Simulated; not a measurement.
Reactions of C2H6O2Zn (`C[O][Zn][O]C`).

Computed with an electronic-structure code on PBE0-D4/def2-TZVP structures; ΔE is electronic, products minus reactants. CCSD(T)/CBS adds triple-zeta CCSD(T) − MP2 to the extrapolated MP2 energy (def2 sets, frozen cores). def2 core potentials past Kr. For Ga, In, Sn outer-core shells are correlated without core-valence functions, which leaves a few kJ/mol of doubt a bond. Scalar relativity is left out up to krypton. One conformer a species, not always the lowest.

(1) Order these by ΔE at CCSD(T)/CBS, lowest first. (Best estimate.)
A. `C[O][Zn][O]C` + `CC(=N)[SiH3]` → `C/N=C(\C)[SiH3]` + `C[O][Zn][OH]`
B. `C[O][Zn][O]C` + `[OH][SnH]([OH])[Cl]` → `C[O][SnH]([OH])[Cl]` + `C[O][Zn][OH]`
C. `C[O][Zn][O]C` + `[SH][GaH2]` → `[CH3][GaH][SH]` + `C[O][Zn][OH]`
D. `C[O][Zn][O]C` + `[CH3][In]([OH])[OH]` → `C[CH2][In]([OH])[OH]` + `C[O][Zn][OH]`

Largest T1 diagnostic: 0.017, for `C[O][Zn][OH]`.

## Answers

(1) C (-25.9 kcal/mol), D (-12.9 kcal/mol), A (-9.7 kcal/mol), B (-2.2 kcal/mol).

Wall times of runs on species here: PBE0-D4/def2-TZVP vibrational analysis (8 runs), 30 s to 3.6 min each. They ran on 2 to 4 threads of Arm Neoverse V1 or Arm Neoverse V2 (where recorded). Some shared hosts; development build.
